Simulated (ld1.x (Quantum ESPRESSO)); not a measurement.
**Building the ultrasoft potential for neptunium (PBE, non-relativistic).**

```json
{
  "Element": "neptunium",
  "Generator": "ld1.x (Quantum ESPRESSO) 7.5",
  "Type": "ultrasoft",
  "Functional": "PBE",
  "Relativity": "non-relativistic",
  "Frozen core": "[Xe] 4f14",
  "Valence charge": "25",
  "Reference configuration": "5d10 5f4 6s2 6p6 6d1 7s2 7p0",
  "Partial waves": "6s (bound): rcut 2.15, rcutus 2.70 bohr; 7s (bound): rcut 2.15, rcutus 2.70 bohr; 6p (bound): rcut 2.40, rcutus 2.65 bohr; 7p (bound, empty): rcut 2.40, rcutus 2.65 bohr; 5d (bound): rcut 1.10, rcutus 1.15 bohr; 6d (bound): rcut 1.10, rcutus 1.15 bohr; 5f (bound): rcut 1.30, rcutus 1.75 bohr; 5f channel at 2.25 Ry: rcut 1.30, rcutus 1.75 bohr",
  "Local potential": "all-electron potential smoothed inside 1.25 bohr (lloc = -1)",
  "Core correction": "a·sin(br)/r model core inside 0.95 bohr",
  "Augmentation charge": "PSQ, inside the norm-conserving radii"
}
```

Poles of the logarithmic derivatives, all-electron (AE) and pseudo (PS). s: poles at -2.5, 3.7 (AE) and -2.5, 4.0 (PS) Ry. p: poles at -1.4, 4.8 (AE) and -1.4 (PS) Ry. d: poles at 0.7 (AE) and 0.7 (PS) Ry. f: poles at -0.8, 3.7 (AE) and -2.9, -0.8, 4.4 (PS) Ry. Test radius 2.96 bohr.

- Ghost test: ghost state, extra bound levels that the all-electron valence spectrum of the same l lacks: s at -44.8 eV (p, d, f not tested); a true bound ghost makes a file unfit for plane-wave use (spherical-Bessel basis up to 400 Ry, 20 bohr box)
- Configuration tests: test run stopped at test 4 of 7 (negative rho), 1 before it not solved; not counted: 5d10 5f4 6s2 6p6 6d0 7s0 7p0 (solver errors, printed error -1127 eV)
- Lowest eigenvalue of the overlap operator: -14.61 (d channel); it is negative, so in a basis up to 400 Ry S is not positive definite and the file is unfit for use
- Density cutoff estimated by the generator: 495 Ry

Note: ghost state, extra bound levels that the all-electron valence spectrum of the same l lacks: s at -44.8 eV (p, d, f not tested). A true bound ghost makes a file unfit for plane-wave use. Its overlap operator is not positive definite in a basis up to 400 Ry (lowest eigenvalue p -0.08, d -14.61, f -2.57), so the file is unfit for use: the generalised eigenproblem breaks down once the basis is large enough, and its test numbers describe a broken file.

Timing: the calculation behind this needed 2.4 s of wall time on one thread (processor not recorded).
